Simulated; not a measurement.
Species: Ra2+. Configuration: [Rn]. Calculated with a radial shooting solver on a logarithmic mesh with Libxc functionals: Dirac Kohn-Sham, BLYP, spin-unpolarised, spherical densities, point nucleus.

Spin-orbit splittings of the eigenvalues, e(l+1/2) - e(l-1/2), with zeta = 2 splitting/(2l+1) and mean radii in bohr:

2p: occ. 6; splitting (eV) 3077; zeta (eV) 2052; <r> j=l-1/2 0.04920; <r> j=l+1/2 0.05890
3p: occ. 6; splitting (eV) 700.5; zeta (eV) 467.0; <r> j=l-1/2 0.1480; <r> j=l+1/2 0.1655
3d: occ. 10; splitting (eV) 145.2; zeta (eV) 58.08; <r> j=l-1/2 0.1431; <r> j=l+1/2 0.1484
4p: occ. 6; splitting (eV) 178.4; zeta (eV) 118.9; <r> j=l-1/2 0.3429; <r> j=l+1/2 0.3786
4d: occ. 10; splitting (eV) 33.11; zeta (eV) 13.24; <r> j=l-1/2 0.3779; <r> j=l+1/2 0.3889
4f: occ. 14; splitting (eV) 8.231; zeta (eV) 2.352; <r> j=l-1/2 0.3851; <r> j=l+1/2 0.3907
5p: occ. 6; splitting (eV) 39.19; zeta (eV) 26.12; <r> j=l-1/2 0.7679; <r> j=l+1/2 0.8494
5d: occ. 10; splitting (eV) 5.555; zeta (eV) 2.222; <r> j=l-1/2 0.9792; <r> j=l+1/2 1.010
6p: occ. 6; splitting (eV) 5.783; zeta (eV) 3.855; <r> j=l-1/2 1.899; <r> j=l+1/2 2.140

Cost: the calculation behind this took 0.19 s (wall time) on one thread (processor not recorded).
